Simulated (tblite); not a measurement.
C$_{6}$H$_{7}$, charge +1, singlet, at a GFN2-xTB geometry (a state made from the parent by changing its charge); GFN1-xTB run with tblite.

tblite was given this input:
```
$ tblite run mol.xyz --method gfn1 --charge 1 --spin 0 --etemp 2000 --json tblite.json --no-restart

# file mol.xyz
13

C     -0.78987311    -1.14159049     0.06111148
C      0.56046502    -1.29367047     0.22561054
C      1.40035903    -0.17551598     0.17286881
C      0.89539825     1.11119779    -0.04588995
C     -0.45024024     1.29702185    -0.21419859
C     -1.37617678     0.17248506    -0.16988361
H     -1.45061302    -1.99634301     0.09942031
H      0.98628658    -2.27117768     0.39633386
H      2.46545691    -0.30901153     0.30435096
H      1.57421795     1.95025323    -0.08024965
H     -0.85430503     2.28523317    -0.38395338
H     -2.16951941     0.36691078     0.57358255
H     -1.99111696     0.15456846    -1.08719675
```

The log (banner, timings and long lists left out):

```
xTB calculator
 | screened Coulomb repulsion
 | Coulomb electrostatics
 |  * isotropic Klopman-Ohno-Mataga-Nishimoto electrostatics
 |  * onsite third-order electrostatics
 | DFT-D3(BJ) dispersion correction

halogen bonding energy    0.0000000000000E+00 Eh
repulsion energy          2.9252484888250E-01 Eh
dispersion energy        -5.0082060334249E-03 Eh
number of electrons       3.0000000000000E+01 e
integral cutoff           1.9731147476801E+01 bohr

------------------------------------------------------------
  cycle        total energy    energy error   density error
------------------------------------------------------------
      1     -15.92413939647  -1.6211656E+01   6.1970694E-01
      2     -15.92692074622  -2.7813498E-03   3.6840846E-01
      3     -15.92661428444   3.0646178E-04   1.7317510E-02
      4     -15.92702382719  -4.0954275E-04   3.9748266E-03
      5     -15.92706602144  -4.2194246E-05   1.3462060E-03
      6     -15.92706945613  -3.4346924E-06   1.8507090E-04
      7     -15.92706948910  -3.2975400E-08   2.2135683E-05
      8     -15.92706948965  -5.4058802E-10   4.9699210E-06
------------------------------------------------------------

electronic energy        -1.6214586132495E+01 Eh
total energy             -1.5927069489645E+01 Eh

Post processing:
 | Mayer-Wiberg bond orders

[Info] JSON dump of results written to 'tblite.json'
```
